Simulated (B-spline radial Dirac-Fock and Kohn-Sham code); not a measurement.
## X-ray scattering factor of Ta²⁺

System: the Ta²⁺ ion, [Xe] 4f14 5d3, inside a Watson sphere of charge -2 and radius 2 Å (a model of the Madelung potential; inside it an electron's potential energy is raised by 14.4 eV).

The run's input, task.json:

```json
{"items": [{
  "Z": 73,
  "q": 2,
  "cfg": [[1, 0, 2], [2, 0, 2], [2, 1, 6], [3, 0, 2], [3, 1, 6], [3, 2, 10], [4, 0, 2], [4, 1, 6], [4, 2, 10], [4, 3, 14], [5, 0, 2], [5, 1, 6], [5, 2, 3]],
  "A": 181,
  "rrms": 5.3507,
  "watson": [-2, 2.0],
  "do": ["scatter"],
  "s": [0.0, 0.09, 0.11, 0.13, 0.16, 0.19, 0.23, 0.27, 0.32, 0.38, 0.46, 0.54, 0.65, 0.77, 0.92, 1.1, 1.31, 1.56, 1.86, 2.22, 2.65, 3.16, 3.77],
  "pz": [0, 0.1, 0.2, 0.3, 0.4, 0.5, 0.6, 0.8, 1.0, 1.2, 1.4, 1.6, 1.8, 2.0, 2.5, 3.0, 4.0, 5.0, 7.0, 10.0, 15.0, 20.0, 30.0, 40.0, 60.0, 100.0],
  "hv_scatter": [2000, 5000, 8047.8, 10000, 17479.3, 100000, 200000, 1000000]
}]}
```

Command: `python xray_run.py task.json out`

Calculated with a radial atomic solver, using configuration-average Dirac-Fock orbitals. f₀ is the Fourier transform of the spherical electron density, S the Waller-Hartree incoherent function, and s = sin θ/λ. The electron scattering factor follows from the Mott-Bethe formula f_e = 0.023934 Å⁻¹·(Z − f₀)/s².

```
s (Å⁻¹)      f₀       S  f_e (Å)
      0  71.000   0.000        –
   0.09  68.683   2.456   12.755
   0.11  67.652   3.419   10.578
   0.13  66.495   4.425    9.212
   0.16  64.587   5.959    7.865
   0.19  62.545   7.477    6.931
   0.23  59.729   9.450    6.004
   0.27  56.910  11.358    5.283
   0.32  53.492  13.653    4.560
   0.38  49.648  16.272    3.871
   0.46  45.029  19.496    3.164
   0.54  40.966  22.373    2.629
   0.65  36.138  25.804    2.088
   0.77  31.674  29.059    1.668
   0.92  27.070  32.678    1.299
    1.1  22.820  36.539    0.993
   1.31  19.354  40.536    0.748
   1.56  16.686  44.696    0.554
   1.86  14.532  48.783    0.404
   2.22  12.404  52.456    0.294
   2.65  10.074  55.608    0.214
   3.16   7.828  58.346    0.156
   3.77   6.108  60.802    0.113
```

f₀ starts at the number of electrons, 71, and has fallen to half at s ≈ 0.67 Å⁻¹. The sum of ⟨r²⟩ over the electrons is 41.79 bohr². For an ion f_e diverges as s goes to zero, because of the net charge.
